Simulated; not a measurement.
The gradient vanishes at this geometry of H6NSi2 (point group Cs).

```xyz
9

Si    -1.7722    -0.1621     0.0000
N     -0.2090     0.5407     0.0001
Si     1.4392    -0.1346     0.0000
H     -2.9250     0.7422     0.0000
H     -1.9156    -1.6162     0.0000
H     -0.2213     1.5589     0.0000
H      2.8519    -0.7103     0.0000
H      1.9439     1.2960     0.0000
H      0.8082    -1.5148     0.0000
```
Charge 0, spin multiplicity 2.

**Question.** Minimum or saddle, according to B3LYP (VWN5)/def2-TZVP, unrestricted as run?

**Answer.** Saddle of order 2, 893i, 716i cm⁻¹. Harmonic wavenumbers (cm⁻¹): 893i, 716i, 157, 212, 280, 505, 622, 692, 753, 773, 862, 916 (the lowest ones). The lowest imaginary mode moves mainly H7, H9, H8. Stepping along it and relaxing lowers the energy by 66.5 kcal/mol: the bonds are kept (that point against this one: N–Si 1.74 against 1.71/1.78 Å; sorted bond angles differing by up to 68°, as the planar SiH3 group becomes tetrahedral), and the point group is then C1 (minimum). At the final point <S²> = 0.75.
